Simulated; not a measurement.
Born–Oppenheimer molecular dynamics of C$_{4}$H$_{9}$BS (15 atoms, charge 0, multiplicity 1). It goes on from the last frame of an earlier run, with new velocities.

Method: UKS PBE-D4/STO-3G.

```yaml
ensemble: NVT, Langevin thermostat
time_step: 0.25 fs
steps_asked: 150
set_temperature: 1500 K
friction: 0.001 /fs
masses: H 10 u
seed: 205554
```

Frames 0.5 fs apart, positions in Å, forces in eV/Å.

Velocities at 7.5 fs (Å/ps):

```
C 16.45 7.90 -15.91
C 7.10 2.49 -4.14
B -8.10 -1.44 -3.76
S -3.14 -2.80 1.20
C -3.82 7.40 2.62
C -3.69 0.14 6.83
H -17.51 -2.41 13.74
H 12.32 -6.75 8.15
H 3.42 -3.16 -14.61
H 11.41 4.39 -9.54
H 5.50 0.15 6.12
H -9.04 12.16 7.04
H -1.49 -8.60 18.23
H 4.07 -18.10 -1.82
H -6.88 13.81 -2.81
```

```xyz
15
Properties=species:S:1:pos:R:3:forces:R:3 time_fs=7.5 energy_less_start_eV=0.999 T=988
C -1.914 1.060 1.738 2.78 2.52 -2.71
C -1.518 0.595 0.514 -0.86 -0.76 -0.70
B -0.719 1.473 -0.542 -0.03 -1.02 1.55
S 0.595 0.903 -1.515 0.63 1.18 -0.99
C 0.771 -0.869 -1.287 4.12 -0.61 1.52
C 1.912 -1.319 -0.211 0.00 4.77 1.14
H -2.486 0.666 2.478 -2.66 -3.13 2.61
H -1.595 2.033 2.179 0.33 0.13 -1.10
H -1.860 -0.469 0.151 0.46 1.77 0.99
H -0.837 2.629 -0.603 -0.27 0.40 -0.01
H 1.206 -1.319 -2.170 -0.66 -0.28 -1.45
H -0.131 -1.278 -0.959 -2.46 -1.49 0.38
H 2.166 -2.372 -0.251 -0.55 -1.10 0.32
H 2.934 -0.782 -0.447 -2.08 -0.71 0.37
H 1.522 -0.879 0.826 1.25 -1.68 -1.91
15
Properties=species:S:1:pos:R:3:forces:R:3 time_fs=8.0 energy_less_start_eV=0.938 T=993
C -1.905 1.064 1.730 1.84 1.93 -1.38
C -1.515 0.596 0.511 -0.86 -0.95 -0.99
B -0.724 1.472 -0.543 0.12 -0.89 1.44
S 0.593 0.901 -1.514 0.63 1.31 -1.02
C 0.769 -0.865 -1.286 4.07 -0.84 1.52
C 1.910 -1.318 -0.208 0.05 4.56 1.06
H -2.495 0.665 2.485 -1.92 -2.60 1.64
H -1.589 2.030 2.183 0.39 0.24 -1.14
H -1.858 -0.471 0.144 0.48 1.88 1.06
H -0.831 2.631 -0.608 -0.30 0.33 0.01
H 1.208 -1.318 -2.167 -0.72 -0.25 -1.40
H -0.135 -1.272 -0.955 -2.33 -1.47 0.33
H 2.165 -2.376 -0.242 -0.64 -0.91 0.33
H 2.936 -0.791 -0.448 -2.08 -0.65 0.39
H 1.519 -0.873 0.825 1.27 -1.68 -1.85
15
Properties=species:S:1:pos:R:3:forces:R:3 time_fs=8.5 energy_less_start_eV=0.896 T=1016
C -1.897 1.068 1.722 0.93 1.38 -0.12
C -1.511 0.597 0.509 -0.85 -1.15 -1.29
B -0.728 1.471 -0.544 0.29 -0.75 1.31
S 0.592 0.900 -1.514 0.61 1.43 -1.03
C 0.769 -0.862 -1.284 3.95 -1.08 1.53
C 1.909 -1.317 -0.204 0.10 4.25 0.97
H -2.504 0.662 2.492 -1.21 -2.12 0.74
H -1.583 2.027 2.187 0.45 0.35 -1.16
H -1.856 -0.472 0.137 0.49 1.97 1.12
H -0.826 2.633 -0.613 -0.33 0.25 0.03
H 1.211 -1.318 -2.164 -0.77 -0.23 -1.35
H -0.141 -1.267 -0.952 -2.15 -1.42 0.27
H 2.164 -2.381 -0.234 -0.74 -0.67 0.33
H 2.937 -0.800 -0.449 -2.06 -0.57 0.41
H 1.516 -0.867 0.823 1.29 -1.66 -1.76
15
Properties=species:S:1:pos:R:3:forces:R:3 time_fs=9.0 energy_less_start_eV=0.877 T=1044
C -1.887 1.072 1.713 0.07 0.88 1.06
C -1.508 0.598 0.507 -0.83 -1.31 -1.57
B -0.732 1.469 -0.545 0.47 -0.59 1.16
S 0.591 0.899 -1.513 0.59 1.56 -1.04
C 0.769 -0.858 -1.282 3.78 -1.33 1.52
C 1.907 -1.314 -0.201 0.14 3.88 0.89
H -2.514 0.659 2.500 -0.56 -1.68 -0.06
H -1.576 2.023 2.191 0.51 0.46 -1.19
H -1.853 -0.472 0.130 0.49 2.03 1.18
H -0.821 2.636 -0.618 -0.36 0.15 0.05
H 1.213 -1.318 -2.162 -0.82 -0.20 -1.28
H -0.147 -1.261 -0.948 -1.93 -1.35 0.19
H 2.163 -2.385 -0.225 -0.84 -0.40 0.34
H 2.938 -0.809 -0.450 -2.02 -0.48 0.42
H 1.513 -0.861 0.820 1.30 -1.63 -1.67
15
Properties=species:S:1:pos:R:3:forces:R:3 time_fs=9.5 energy_less_start_eV=0.881 T=1061
C -1.878 1.077 1.705 -0.71 0.44 2.14
C -1.505 0.599 0.504 -0.80 -1.45 -1.84
B -0.736 1.468 -0.545 0.66 -0.42 1.00
S 0.590 0.898 -1.513 0.57 1.68 -1.04
C 0.770 -0.855 -1.279 3.54 -1.59 1.51
C 1.906 -1.311 -0.197 0.17 3.47 0.80
H -2.523 0.656 2.508 0.03 -1.28 -0.77
H -1.569 2.020 2.195 0.56 0.54 -1.22
H -1.851 -0.471 0.122 0.47 2.07 1.23
H -0.816 2.638 -0.623 -0.39 0.06 0.07
H 1.216 -1.318 -2.160 -0.86 -0.16 -1.21
H -0.153 -1.256 -0.945 -1.65 -1.26 0.10
H 2.162 -2.390 -0.216 -0.93 -0.12 0.34
H 2.937 -0.819 -0.450 -1.96 -0.38 0.43
H 1.511 -0.855 0.817 1.30 -1.59 -1.55
15
Properties=species:S:1:pos:R:3:forces:R:3 time_fs=10.0 energy_less_start_eV=0.905 T=1055
C -1.869 1.081 1.697 -1.40 0.04 3.07
C -1.502 0.599 0.501 -0.77 -1.54 -2.03
B -0.740 1.467 -0.545 0.85 -0.27 0.83
S 0.589 0.897 -1.512 0.55 1.79 -1.04
C 0.772 -0.852 -1.276 3.27 -1.83 1.51
C 1.905 -1.308 -0.194 0.20 3.01 0.69
H -2.533 0.652 2.516 0.54 -0.93 -1.38
H -1.562 2.017 2.199 0.60 0.62 -1.25
H -1.848 -0.470 0.116 0.45 2.07 1.26
H -0.811 2.640 -0.627 -0.42 -0.03 0.10
H 1.218 -1.317 -2.158 -0.90 -0.13 -1.14
H -0.160 -1.252 -0.941 -1.36 -1.17 0.01
H 2.160 -2.395 -0.207 -1.03 0.18 0.34
H 2.937 -0.828 -0.451 -1.87 -0.26 0.43
H 1.508 -0.850 0.814 1.30 -1.53 -1.41
15
Properties=species:S:1:pos:R:3:forces:R:3 time_fs=10.5 energy_less_start_eV=0.947 T=1036
C -1.860 1.085 1.689 -1.99 -0.33 3.81
C -1.500 0.598 0.498 -0.75 -1.57 -2.14
B -0.744 1.465 -0.545 1.03 -0.13 0.65
S 0.588 0.896 -1.511 0.53 1.89 -1.04
C 0.774 -0.850 -1.273 2.96 -2.05 1.52
C 1.903 -1.304 -0.189 0.24 2.50 0.56
H -2.543 0.648 2.524 0.98 -0.63 -1.88
H -1.555 2.014 2.202 0.64 0.69 -1.26
H -1.845 -0.469 0.109 0.42 2.04 1.29
H -0.807 2.642 -0.631 -0.46 -0.12 0.13
H 1.219 -1.317 -2.156 -0.93 -0.10 -1.07
H -0.167 -1.247 -0.938 -1.05 -1.08 -0.09
H 2.158 -2.401 -0.198 -1.12 0.49 0.34
H 2.936 -0.838 -0.451 -1.78 -0.15 0.43
H 1.507 -0.845 0.810 1.28 -1.46 -1.24
15
Properties=species:S:1:pos:R:3:forces:R:3 time_fs=11.0 energy_less_start_eV=1.001 T=1008
C -1.852 1.090 1.683 -2.47 -0.68 4.35
C -1.498 0.597 0.494 -0.76 -1.55 -2.14
B -0.748 1.464 -0.544 1.22 0.01 0.46
S 0.587 0.896 -1.510 0.51 1.98 -1.04
C 0.776 -0.848 -1.270 2.62 -2.24 1.52
C 1.902 -1.299 -0.185 0.29 1.96 0.41
H -2.552 0.643 2.531 1.35 -0.38 -2.28
H -1.547 2.012 2.206 0.67 0.75 -1.27
H -1.842 -0.466 0.103 0.38 1.99 1.30
H -0.802 2.644 -0.636 -0.49 -0.20 0.16
H 1.221 -1.317 -2.155 -0.95 -0.08 -1.01
H -0.174 -1.243 -0.935 -0.73 -0.98 -0.18
H 2.156 -2.406 -0.189 -1.21 0.80 0.34
H 2.934 -0.848 -0.451 -1.67 -0.03 0.43
H 1.505 -0.841 0.806 1.25 -1.37 -1.05
15
Properties=species:S:1:pos:R:3:forces:R:3 time_fs=11.5 energy_less_start_eV=1.065 T=956
C -1.844 1.094 1.678 -2.87 -1.04 4.69
C -1.495 0.596 0.489 -0.79 -1.47 -2.02
B -0.751 1.464 -0.543 1.39 0.16 0.28
S 0.586 0.895 -1.510 0.50 2.05 -1.04
C 0.779 -0.846 -1.266 2.27 -2.40 1.52
C 1.900 -1.294 -0.181 0.33 1.43 0.24
H -2.561 0.639 2.538 1.67 -0.16 -2.60
H -1.540 2.010 2.209 0.70 0.82 -1.27
H -1.839 -0.464 0.097 0.34 1.92 1.30
H -0.798 2.646 -0.640 -0.52 -0.28 0.19
H 1.222 -1.317 -2.153 -0.96 -0.06 -0.95
H -0.181 -1.239 -0.932 -0.41 -0.89 -0.27
H 2.153 -2.411 -0.179 -1.29 1.09 0.33
H 2.932 -0.858 -0.451 -1.56 0.09 0.43
H 1.504 -0.836 0.801 1.21 -1.27 -0.84
15
Properties=species:S:1:pos:R:3:forces:R:3 time_fs=12.0 energy_less_start_eV=1.133 T=928
C -1.837 1.098 1.673 -3.17 -1.38 4.87
C -1.493 0.594 0.484 -0.84 -1.33 -1.81
B -0.754 1.463 -0.543 1.56 0.28 0.10
S 0.585 0.895 -1.510 0.49 2.10 -1.04
C 0.783 -0.845 -1.262 1.91 -2.52 1.49
C 1.899 -1.289 -0.176 0.37 0.90 0.07
H -2.570 0.635 2.545 1.93 0.03 -2.85
H -1.532 2.008 2.212 0.72 0.88 -1.26
H -1.835 -0.461 0.091 0.29 1.82 1.29
H -0.794 2.648 -0.644 -0.55 -0.35 0.22
H 1.223 -1.318 -2.152 -0.97 -0.04 -0.88
H -0.189 -1.236 -0.929 -0.10 -0.81 -0.35
H 2.150 -2.416 -0.170 -1.36 1.37 0.33
H 2.930 -0.867 -0.451 -1.44 0.21 0.43
H 1.502 -0.832 0.797 1.16 -1.16 -0.62
15
Properties=species:S:1:pos:R:3:forces:R:3 time_fs=12.5 energy_less_start_eV=1.200 T=894
C -1.830 1.102 1.670 -3.41 -1.73 4.91
C -1.490 0.592 0.479 -0.91 -1.13 -1.52
B -0.757 1.462 -0.542 1.72 0.39 -0.08
S 0.585 0.895 -1.509 0.49 2.11 -1.03
C 0.787 -0.845 -1.258 1.55 -2.60 1.44
C 1.897 -1.284 -0.171 0.41 0.36 -0.13
H -2.578 0.630 2.550 2.14 0.19 -3.04
H -1.524 2.006 2.214 0.74 0.94 -1.24
H -1.832 -0.457 0.086 0.24 1.70 1.27
H -0.790 2.649 -0.649 -0.58 -0.41 0.25
H 1.224 -1.318 -2.151 -0.98 -0.02 -0.81
H -0.196 -1.232 -0.927 0.20 -0.73 -0.42
H 2.146 -2.421 -0.161 -1.42 1.63 0.33
H 2.928 -0.877 -0.451 -1.30 0.33 0.43
H 1.501 -0.828 0.792 1.10 -1.03 -0.37
15
Properties=species:S:1:pos:R:3:forces:R:3 time_fs=13.0 energy_less_start_eV=1.266 T=881
C -1.825 1.105 1.667 -3.57 -2.06 4.82
C -1.488 0.590 0.473 -0.97 -0.89 -1.15
B -0.759 1.462 -0.542 1.86 0.49 -0.23
S 0.584 0.895 -1.509 0.51 2.10 -1.03
C 0.791 -0.845 -1.253 1.16 -2.63 1.38
C 1.895 -1.278 -0.166 0.45 -0.19 -0.33
H -2.585 0.626 2.555 2.32 0.33 -3.18
H -1.516 2.004 2.216 0.75 0.98 -1.22
H -1.829 -0.453 0.081 0.18 1.55 1.24
H -0.786 2.650 -0.653 -0.61 -0.45 0.28
H 1.224 -1.318 -2.151 -0.97 -0.01 -0.74
H -0.203 -1.229 -0.925 0.50 -0.65 -0.49
H 2.142 -2.425 -0.151 -1.48 1.87 0.32
H 2.925 -0.887 -0.451 -1.16 0.45 0.42
H 1.500 -0.824 0.787 1.04 -0.90 -0.10
```

Of the whole run (38 fs, mean temperature of the second half 1043 K): The mean temperature of the second half is 30 % below the set value. A run of 0.037 ps of so small a system gives no equilibrium averages. Limits of this set-up: minimal basis.

The run took 9.2 min on 1 thread of Intel(R) Xeon(R) Platinum 8375C CPU @ 2.90GHz (Ice Lake), on a shared host, peak memory 0.15 GiB.
